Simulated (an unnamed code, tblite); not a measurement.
Forces on C8H12Cl2FeN4 (relaxed from a model of cis-FeCl2(NCMe)4, whose bonding it doesn't keep) at its PBE-D4/def2-SVP geometry. The state is a quintet with charge 0.

The xTB rows come from tblite. Single mean-field runs in def2-TZVP are fitted with def2-universal-jkfit. In the quintet geometry the species has come apart into loosely held pieces.

GFN1-xTB (tblite), largest force 2.74 eV/Å:

```xyz
27
positions Å, forces eV/Å
C    -0.184   -0.262   -1.718   -1.034   -0.670    1.818
C     0.501    0.305   -2.860    0.095    0.080   -0.136
C     2.205    0.681    0.359    1.100   -1.975   -0.721
C     1.476    1.856    0.803   -0.251    0.117    0.053
C     1.086   -2.868    1.374   -2.053    0.884   -0.192
C     2.475   -3.277    1.399    0.205   -0.015   -0.033
C    -2.155    2.315   -0.727    1.941    0.697   -1.171
C    -3.321    1.840   -0.001   -0.100   -0.171    0.190
Cl   -1.270    0.433    2.512   -0.075   -0.505   -0.515
Cl   -3.571   -1.922    0.510    0.697    0.203    0.206
Fe   -1.550   -1.196    0.998   -0.419    0.123    0.247
N    -0.737   -0.657   -0.765    1.143    0.967   -2.114
N     2.769   -0.285    0.007   -1.336    2.247    0.826
N    -0.012   -2.466    1.301    2.248   -1.012    0.328
N    -1.200    2.682   -1.299   -2.186   -0.921    1.322
H     0.196   -0.210   -3.793    0.146    0.280    0.497
H     1.597    0.197   -2.724   -0.580    0.096   -0.075
H     0.232    1.381   -2.924    0.169   -0.556    0.022
H     0.692    1.543    1.530    0.481    0.198   -0.325
H     0.958    2.343   -0.049    0.311   -0.255    0.383
H     2.162    2.583    1.280   -0.364   -0.376   -0.221
H     2.600   -4.247    0.878   -0.062    0.502    0.238
H     2.839   -3.381    2.441   -0.216    0.100   -0.553
H     3.063   -2.493    0.873   -0.263   -0.426    0.295
H    -3.081    1.794    1.081   -0.163    0.168   -0.515
H    -3.580    0.805   -0.311    0.111    0.576    0.026
H    -4.190    2.506   -0.174    0.456   -0.355    0.120
```

GFN2-xTB (tblite), largest force 3.21 eV/Å:

```
C -0.580 -0.236 1.071
C -0.093 -0.126 0.196
C 0.858 -1.736 -0.604
C 0.071 -0.285 -0.129
C -1.100 0.571 -0.140
C -0.186 0.121 -0.061
C 1.772 0.556 -0.997
C 0.272 0.020 -0.079
Cl -0.012 -0.330 -0.392
Cl 0.483 0.123 0.151
Fe -0.728 0.272 0.413
N 1.123 1.033 -2.279
N -1.508 2.624 0.955
N 2.220 -1.272 0.456
N -2.622 -1.020 1.535
H 0.122 0.263 0.549
H -0.620 0.064 -0.026
H 0.135 -0.611 0.067
H 0.491 0.127 -0.364
H 0.340 -0.328 0.405
H -0.335 -0.454 -0.250
H -0.124 0.521 0.251
H -0.282 0.113 -0.570
H -0.332 -0.421 0.313
H -0.078 0.177 -0.561
H 0.185 0.566 0.004
H 0.532 -0.333 0.087
```

PBE-D4/def2-TZVP (unnamed code), largest force 1.06 eV/Å:

```
C -0.403 -0.269 0.691
C 0.064 0.063 -0.091
C 0.365 -0.611 -0.210
C -0.103 0.098 0.032
C -0.784 0.326 -0.071
C 0.135 -0.018 0.010
C 0.628 0.245 -0.393
C -0.110 -0.080 0.116
Cl -0.013 -0.147 -0.070
Cl 0.128 0.004 0.037
Fe -0.110 0.034 0.100
N 0.479 0.352 -0.876
N -0.424 0.794 0.259
N 0.952 -0.404 0.095
N -0.801 -0.261 0.457
H 0.072 0.132 0.267
H -0.303 0.027 -0.040
H 0.085 -0.297 0.001
H 0.234 0.095 -0.182
H 0.164 -0.134 0.209
H -0.162 -0.194 -0.121
H -0.048 0.242 0.128
H -0.119 0.035 -0.282
H -0.145 -0.230 0.156
H -0.088 0.062 -0.295
H 0.066 0.305 0.034
H 0.241 -0.168 0.038
```

Wall times with 27 atoms in the input: PBE-D4/def2-TZVP single point in the unnamed code, 4.6 s on one NVIDIA H100 GPU, with 2 threads of AMD EPYC 7R13. Each time covers all that its run computed. The hosts and some GPUs were shared, so the times are rough. The unnamed code was a development build.
